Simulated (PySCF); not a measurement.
[PySCF 2.14.0 with density-fitted response routines: GFN2-xTB geometry; NMR shieldings at PBE0/pcSseg-1/GIAO; no solvent model; one averaged value for each set of equivalent atoms; no relativistic terms; a single conformation]

References, each an isolated molecule treated in the same way: TMS for 1H (σref 31.72) and 13C (σref 186.93). Shifts are as computed. Against solution values, carbons near 30 ppm lie about +3 ppm off and those near 130 ppm about +5 ppm. Of 1211 compounds with measured shifts, 218 miss one by over three times the rms of a fit or turn the order of signals round; such compounds aren't used in these exercises. OH and NH positions are gas-phase values without hydrogen bonding to other molecules.

Task: Order these molecules by the shift of their most shielded carbon, lowest δ first.
A. C[C@@](C#N)(C=O)[SiH]([SiH3])[SiH3]
B. CO[SiH](C#CCN)OC
C. C=C[C@@H]1CCO[Si@@H](N)O1

Result: A (20.5 ppm, methyl carbon), B (36.3 ppm, propargylic sp3 CH2 bonded to N), C (44.6 ppm, sp3 CH2 in a ring).

Task: Order these molecules by the shift of their most deshielded carbon, lowest δ first.
A. C=C[C@@H]1CCO[Si@@H](N)O1
B. C=Cc1ccnn1CC
C. C[C@@](C#N)(C=O)[SiH]([SiH3])[SiH3]
D. CO[SiH](C#CCN)OC

Result: D (114.2 ppm, alkyne carbon), B (143.6 ppm, substituted aromatic carbon next to a ring nitrogen), A (153.3 ppm, alkene CH), C (210.6 ppm, aldehyde carbonyl carbon).

Task: How many 13C and 1H signals does each give (equivalence by symmetry and fast rotation, but not about amide C–N or C=N bonds)? `C[C@@](C#N)(C=O)[SiH]([SiH3])[SiH3]`, `C=C[C@@H]1CCO[Si@@H](N)O1`, `CO[SiH](C#CCN)OC`, `C=Cc1ccnn1CC`

Result: C[C@@](C#N)(C=O)[SiH]([SiH3])[SiH3]: 4 C, 5 H; C=C[C@@H]1CCO[Si@@H](N)O1: 5 C, 10 H; CO[SiH](C#CCN)OC: 4 C, 4 H; C=Cc1ccnn1CC: 7 C, 7 H.

Run times: 4 timed runs behind this (PBE0/pcSseg-1 NMR shielding; inputs of 19 to 20 atoms) took 41 s to 1.7 min of wall time each, on one thread of various Arm Neoverse and Intel Xeon processors. The hosts were shared with other jobs.
